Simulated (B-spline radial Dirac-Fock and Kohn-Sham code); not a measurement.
Binding energies of Md²⁶⁺

System: the Md²⁶⁺ ion, [Xe] 4f14 5d7; nuclear rms radius 5.8921 fm (A = 258).

Model: relaxed Dirac-Fock hole states (ΔSCF) with Breit and QED corrections and a finite nucleus. Program: a radial finite-basis atomic code. Correlation energy is missing from these numbers. Energies are counted from the vacuum level. Subshells whose hole state is unreliable or did not converge are left out.

All terms are in eV, carry their sign (relaxation lowers the binding energy) and add up to the binding energy; ⟨r⟩ is the mean radius of the orbital in the initial state.

```
subshell  −ε (Koopmans)  relaxation    Gaunt  retardation      QED  binding energy  ⟨r⟩ (bohr)
      1s       147364.5     -101.55  -741.62        72.39  -358.95        146234.7       0.012
      2s        29317.3      -55.57   -95.54         7.77   -63.32         29110.7       0.049
   2p1/2        28367.2      -62.21  -159.25        13.79    -8.20         28151.3       0.039
   2p3/2        22203.3      -53.92   -95.32        23.98    -8.96         22069.1       0.050
      3s         8216.8      -27.10   -20.06         1.74   -14.82          8156.5       0.127
   3p1/2         7781.2      -28.94   -32.78         2.26    -2.38          7719.4       0.119
   3p3/2         6312.4      -24.59   -19.16         5.06    -2.52          6271.2       0.139
   3d5/2         5364.3      -27.19   -10.42         1.63     0.28          5328.6       0.125
      4s         2739.7       -8.70    -5.16         0.47    -4.10          2722.2       0.274
   4p1/2         2536.0       -8.98    -8.37         0.57    -0.57          2518.6       0.270
   4p3/2         2127.5       -7.04    -4.51         1.32    -0.64          2116.6       0.308
   4d5/2         1735.2       -7.05    -1.84         0.32     0.11          1726.7       0.312
   4f5/2         1315.6       -8.11    -0.45        -0.06     0.29          1307.2       0.293
   4f7/2         1295.3       -7.82     0.05        -0.05     0.21          1287.7       0.298
      5s         1127.2       -1.45    -1.53         0.14    -1.20          1123.2       0.542
   5p1/2         1036.0       -1.44    -2.35         0.16    -0.15          1032.2       0.552
   5p3/2          917.5       -1.05    -1.27         0.39    -0.18           915.4       0.614
      5d          768.6       -0.90    -0.55         0.09     0.06           767.3       0.661
```

For the deepest level, K (1s), the Breit terms make up -0.458 % of the binding energy, QED -0.245 % and orbital relaxation -0.069 %.

Spin-orbit splittings: 2p 6082.2 eV, 3p 1448.2 eV, 4p 402.0 eV, 4f 19.52 eV, 5p 116.8 eV.

Going to the tabulated ground configuration of the next ion removes an electron from O4,5 (5d), computed at 767.3 eV. NIST lists 760 ± 4 eV as the ionisation energy of this species (theoretical), -7.27 eV from the computed value. Where a p, d or f shell is open in either ion the computed value averages over both j values and all terms, while the table refers to the lowest levels; that difference holds spin-orbit splitting (largest in heavy or highly charged ions), term energies where several electrons share open shells, and correlation, and it can reach 10 % or more.
